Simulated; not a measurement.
`NC[SiH2][AlH2]` + `C[SiH2]N` → `C[SiH2][NH][AlH2]` + `NC[SiH3]`  (cleavage of the Al–Si bond)

Isolated molecules relaxed with PBE0-D4/def2-TZVP; ΔE leaves out vibrations. CCSD(T)/CBS is the MP2 limit (def2-TZVPP, def2-QZVPP) plus CCSD(T) − MP2 in def2-TZVPP, frozen cores. Functionals use def2-TZVPP. B3LYP here is the variant with VWN-RPA as its local correlation; programs differ in this. One conformer a species, not always the lowest.

```
             level  ΔE (kcal/mol)  difference from CCSD(T)/CBS
            PBE-D4          -22.7                          4.4
         r2SCAN-D4          -26.4                          0.7
           PBE0-D4          -23.5                          3.6
          B3LYP-D4          -27.1                          0.0
           ωB97X-V          -26.4                          0.7
           ωB97M-V          -28.1                         -1.0
            B2PLYP          -28.0                         -0.9
               PBE          -22.3                          4.8
            r2SCAN          -26.3                          0.8
              PBE0          -23.2                          3.9
             B3LYP          -26.5                          0.6
     HF/def2-TZVPP          -28.8                         -1.7
    MP2/def2-TZVPP          -29.6                         -2.5
SCS-MP2/def2-TZVPP          -29.6                         -2.5
   CCSD/def2-TZVPP          -27.5                         -0.4
CCSD(T)/def2-TZVPP          -27.4                         -0.3
     HF/def2-QZVPP          -29.1                         -2.0
    MP2/def2-QZVPP          -29.5                         -2.4
SCS-MP2/def2-QZVPP          -29.5                         -2.4
      HF/CBS(def2)          -29.2                         -2.1
     MP2/CBS(def2)          -29.2                         -2.1
    CCSD/CBS(def2)          -27.1                          0.0
       CCSD(T)/CBS          -27.1                            0
```

Largest T1 diagnostic among the species: 0.011.

From PBE to PBE0 (25 % exact exchange), in def2-TZVPP and without D4, ΔE moves by −0.9 kcal/mol.

CCSD(T)/CBS has its own doubt, a few kJ/mol and more with outer-core shells, so smaller differences from it don't rank the levels.

Wall times of runs on species here (10 to 12 atoms): PBE-D4/def2-TZVPP single point (4 runs), 2 to 2.6 s each on 2 to 4 threads; B3LYP-D4/def2-TZVPP single point (4 runs), 3.2 to 4.4 s each on 2 to 4 threads; wB97X-V/def2-TZVPP single point (4 runs), 6 to 8 s each on 2 to 4 threads; wB97M-V/def2-TZVPP single point (4 runs), 8.5 to 11 s each on 2 to 4 threads; PBE0-D4/def2-TZVP relaxation (4 runs), 18 to 27 s each on 2 to 4 threads; PBE0-D4/def2-TZVP vibrational analysis (2 runs), 81 to 96 s each on 2 threads. They ran on Arm Neoverse V1 or Arm Neoverse V2 (where recorded). Some hosts were shared, and the program was a development build.
